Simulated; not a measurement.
Kinetic energies: the exact non-interacting value of the Kohn-Sham orbitals and orbital-free approximations, in hartree. Species: Eu2+ [Xe] 4f7; Xe39+ [Ne] 3s2 3p3; Se4+ [Ar] 3d10 4s2. All-electron calculation, non-relativistic Kohn-Sham, PBE, spin-polarised, spherical densities, point nucleus. Program: a radial shooting solver on a logarithmic mesh with Libxc functionals. Every spin shell is full or empty, so the densities are truly spherical. Functionals are evaluated on that one density, not self-consistently.

functional,Eu2+,Xe39+,Se4+
exact,10422.7,5924.10,2395.98
Thomas-Fermi,9900.1,5530.5,2251.5
von Weizsacker,4012.5,3010.4,1135.8
TF + vW,13913,8540.9,3387.4
TF + vW/9,10346,5865.0,2377.7
TF + vW/5,10703,6132.5,2478.7
LC94,10422,5907.8,2395.9
APBEK,10426,5912.6,2397.8
revAPBEK,10442,5928.0,2403.2
Perdew 92,10347,5865.6,2378.0
Pearson,10326,5829.8,2368.7
LKT,12245,7361.4,2931.7
PG1,11847,7070.0,2819.8
DePristo-Kress,10402,5902.6,2393.4
Ernzerhof,10371,5894.3,2386.4

Run times: 3 timed runs behind this took 0.17 to 0.38 s of wall time each, on one thread (processor not recorded).
